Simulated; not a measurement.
Reactions of `C[N](C)[Hf]([F])([N](C)C)[N](C)C`.

Gas-phase electronic energies from the program, PBE0-D4/def2-TZVP geometries. CCSD(T)/CBS adds triple-zeta CCSD(T) − MP2 to the extrapolated MP2 energy (def2 sets, frozen cores). This one scheme is used for every species. Functionals use def2-TZVPP. B3LYP here is the variant with VWN-RPA as its local correlation; programs differ in this. def2 core potentials past Kr. For Br, Hf, In, Se outer-core shells are correlated without core-valence functions, which leaves a few kJ/mol of doubt a bond. Scalar relativity is left out up to krypton. One conformer a species, not always the lowest.

| reaction | B3LYP-D4 (kJ/mol) | ωB97X-V (kJ/mol) | MP2/CBS(def2) (kJ/mol) | RPA@PBE/def2-TZVPP (kJ/mol) | CCSD(T)/CBS(def2) (kJ/mol) |
| --- | --- | --- | --- | --- | --- |
| `C[N](C)[Hf]([F])([N](C)C)[N](C)C` + `FB[SeH]` → `C[N](C)[Hf]([F])([SeH])[N](C)C` + `CN(C)BF` | -129 | -127 | -131 | -116 | -129 |
| `C[N](C)[Hf]([F])([N](C)C)[N](C)C` + `[Cl][In]([Cl])[SeH]` → `C[N](C)[Hf]([F])([SeH])[N](C)C` + `C[N](C)[In]([Cl])[Cl]` | 56 | 51 | 41 | 48 | 44 |
| `C[N](C)[Hf]([F])([N](C)C)[N](C)C` + `F[Si](Cl)(Br)Br` → `C[N](C)[Hf]([Br])([N](C)C)[N](C)C` + `F[Si](F)(Cl)Br` | -57 | -59 | -72 | -72 | -71 |
| `C[N](C)[Hf]([F])([N](C)C)[N](C)C` + HCl → `C[N](C)[Hf]([Cl])([N](C)C)[N](C)C` + H–F | 4 | 5 | -17 | 0 | -8 |
| `C[N](C)[Hf]([F])([N](C)C)[N](C)C` + H₂O → `C[N](C)[Hf]([OH])([N](C)C)[N](C)C` + H–F | 62 | 63 | 53 | 58 | 56 |

Largest T1 diagnostic: 0.014, for `C[N](C)[Hf]([F])([N](C)C)[N](C)C`.

Wall-clock times of runs on species here (2 to 30 atoms): PBE0-D4/def2-TZVPP single point (14 runs), 0.15 to 7.5 s each on 2 to 11 threads, plus one NVIDIA H100 GPU for 6 of the runs; CCSD(T)/def2-TZVPP single point (14 runs), 0.25 s to 2.9 min each on 2 to 11 threads, plus one NVIDIA H100 GPU for 6 of the runs. They ran on various AMD EPYC, Arm Neoverse and Intel Xeon processors (where recorded). Some hosts and some GPUs were shared with other jobs. The program was a development build.
